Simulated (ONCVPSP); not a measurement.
# Scattering properties, ONCV potential for Ra

```
Element                 : radium (Ra)
Generator               : ONCVPSP 4.0.1
Type                    : optimised norm-conserving Vanderbilt (ONCV)
Functional              : PBE
Relativity              : scalar-relativistic
Frozen core             : [Xe] 4f14 5d10
Valence charge          : 10
Reference configuration : 6s2 6p6 7s2
Partial waves           : 6s+7s: rc 2.75 bohr, ncon 5, nbas 9, qcut 4.2 1/bohr, 2 projectors; 6p: rc 3.20 bohr, ncon 4, nbas 8, qcut 5.2 1/bohr, 2 projectors, debl 0.9 Ha; d scattering state at 0.35 Ha: rc 2.60 bohr, ncon 5, nbas 9, qcut 3.9 1/bohr, local
Local potential         : the d channel
Core correction         : polynomial model core, fcfact 0.35
```

In the d channel the program set the typed energies aside and used 0.050 Ha.

The phase is arctan(r·R′/R) of the radial function R(r), unwrapped; energies in Ha, scanned from -3 to 5 Ha. A pole is an energy at which the radial function vanishes at the test radius. The pseudo phase is shifted by a multiple of π to meet the all-electron one at the reference energy, and phase errors are pseudo minus all-electron; the curves can meet again beyond the range given. Levels narrower than the energy grid can be missing from the lists of poles.

```
channel  radius (bohr)  reference energy (Ha)  poles, all-electron      poles, pseudo  unbroken range about the reference energy with phases within 0.05 rad  phase error 1 Ha above the reference energy (rad)
      s           2.80                  -0.12          -1.15, 2.30        -1.15, 2.29                                                              below 3.9                                             +0.000
      p           3.25                  -0.61          -0.47, 2.01  -0.47, 1.98, 4.93                                                              below 2.9                                             -0.000
      d           2.63                   0.05          -2.53, 1.24         1.17, 4.72                                                            -2.5 to 1.8                                             -0.012
```

Phases in the p channel:

| E (Ha) | all-electron | pseudo |
| --- | --- | --- |
| -2.98 | 1.415 | 1.415 |
| -2.76 | 1.407 | 1.407 |
| -2.54 | 1.397 | 1.397 |
| -2.32 | 1.385 | 1.385 |
| -2.10 | 1.370 | 1.370 |
| -1.88 | 1.351 | 1.351 |
| -1.66 | 1.325 | 1.325 |
| -1.44 | 1.287 | 1.287 |
| -1.22 | 1.221 | 1.221 |
| -1.00 | 1.064 | 1.064 |
| -0.78 | 0.122 | 0.121 |
| -0.56 | -1.435 | -1.435 |
| -0.34 | -1.679 | -1.679 |
| -0.12 | -1.816 | -1.816 |
| 0.10 | -1.986 | -1.986 |
| 0.32 | -2.355 | -2.355 |
| 0.54 | -3.359 | -3.359 |
| 0.76 | -4.149 | -4.150 |
| 0.98 | -4.416 | -4.417 |
| 1.20 | -4.535 | -4.537 |
| 1.42 | -4.605 | -4.607 |
| 1.64 | -4.653 | -4.655 |
| 1.86 | -4.690 | -4.693 |
| 2.08 | -4.723 | -4.727 |
| 2.30 | -4.754 | -4.761 |
| 2.52 | -4.787 | -4.800 |
| 2.74 | -4.829 | -4.854 |
| 2.96 | -4.888 | -4.946 |
| 3.18 | -4.993 | -5.183 |
| 3.40 | -5.259 | -6.368 |
| 3.62 | -6.332 | -7.425 |
| 3.84 | -7.332 | -7.639 |
| 4.06 | -7.579 | -7.724 |
| 4.28 | -7.676 | -7.772 |
| 4.50 | -7.730 | -7.805 |
| 4.72 | -7.765 | -7.831 |
| 4.94 | -7.790 | -7.855 |

The ONCVPSP run behind this took 4.8 s on one thread (processor not recorded).
